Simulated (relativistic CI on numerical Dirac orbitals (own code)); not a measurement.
Calculated at this level of theory: Dirac-Coulomb-Breit CI, KLI orbitals optimised for each configuration, model QED (radiative potential, 1s self-energy scaled to tabulated hydrogen-like ionisation energies), unscaled Slater integrals (own radial code, finite nucleus).

Configurations in the expansion (outside the closed core [Kr]): 4d10.4f14.5s2, 4d10.4f14.5s.5p, 4d10.4f14.5s.5d, 4d10.4f14.5s.5f, 4d10.4f14.5p.5d, 4d10.4f14.5s.5g, 4d10.4f13.5s2.5p, 4d10.4f13.5s2.5d, 4d10.4f14.5s.6s, 4d10.4f14.5p.5g, 4d10.4f14.5d.5f, 4d10.4f14.5s.6p, 4d10.4f13.5s2.5f, 4d10.4f14.5s.6d, 4d9.4f14.5s2.5p, 4d10.4f13.5s2.6s, 4d10.4f14.5s.6f, 4d10.4f14.5p2, 4d10.4f13.5p3, 4d10.4f13.5p2.5d, 4d10.4f14.5d2, 4d10.4f13.5p.5d2, 4d10.4f13.5d3, 4d10.4f14.5f2, 4d10.4f13.5p.5f2, 4d10.4f13.5d.5f2, 4d10.4f14.5p.5f, 4d10.4f13.5p2.5f, 4d10.4f13.5p.5d.5f, 4d10.4f14.5g2, 4d10.4f13.5p.5g2, 4d10.4f13.5d.5g2, 4d10.4f14.5d.5g, 4d10.4f13.5p.5d.5g, 4d10.4f13.5d2.5g. Double excitations out of closed p, d and f shells are left out; levels of such configurations are missing from the list, as are those of other unlisted configurations, and high levels can miss mixing partners. These lack a partner that the ground configuration has and come out too high: 4d9.4f14.5s2.5p, 4d10.4f13.5s2.6s, 4d10.4f13.5s2.5f.

At this charge energies of transitions that change n are usually good to better than 1 %, and those within a shell (Δn = 0) to a few per cent.

Outline of the computed level scheme of Rf XLIII. Lowest level of each configuration: 4d10.4f14.5s2 1S_0 at 0.000 eV; 4d10.4f14.5s.5p 3P°_0 at 84.555 eV; 4d10.4f14.5p2 3P_0 at 190.373 eV; 4d10.4f13.5s2.5p 3D_3 at 381.541 eV; 4d10.4f14.5s.5d 3D_1 at 401.251 eV; 4d10.4f14.5p.5d 3F°_2 at 491.410 eV; 4d10.4f14.5s.5f 3F°_3 at 609.628 eV; 4d10.4f13.5s2.5d 3P°_2 at 696.377 eV; 4d10.4f14.5p.5f 3G_3 at 700.540 eV.

Some strong electric-dipole decays among the lowest 45 levels: 4d10.4f14.5p.5d 3D°_1 → 4d10.4f14.5p2 3P_0 (3.5e+12 s⁻¹); 4d10.4f14.5p2 1S_0 → 4d10.4f14.5s.5p 1P°_1 (2.9e+12 s⁻¹); 4d10.4f14.5s.5d 3D_2 → 4d10.4f14.5s.5p 3P°_1 (2.8e+12 s⁻¹); 4d10.4f13.5s2.5d 3H°_5 → 4d10.4f13.5s2.5p 3G_4 (2.8e+12 s⁻¹); 4d10.4f13.5s2.5d 3P°_2 → 4d10.4f13.5s2.5p 3D_3 (2.4e+12 s⁻¹); 4d10.4f14.5s.5p 1P°_1 → 4d10.4f14.5s2 1S_0 (2.2e+12 s⁻¹); 4d10.4f14.5p.5d 3F°_3 → 4d10.4f14.5s.5d 3D_2 (2.1e+12 s⁻¹); 4d10.4f13.5s2.5d 3F°_3 → 4d10.4f13.5s2.5p 3D_3 (2.0e+12 s⁻¹).

LS names give the leading component of a level, which can be under half, so a name can repeat, a term be missing and a line seem to break the LS rules.

Cost: the calculation behind this took 18 s of wall time on one thread of Arm Neoverse V1. The host was shared, so the time is rough.
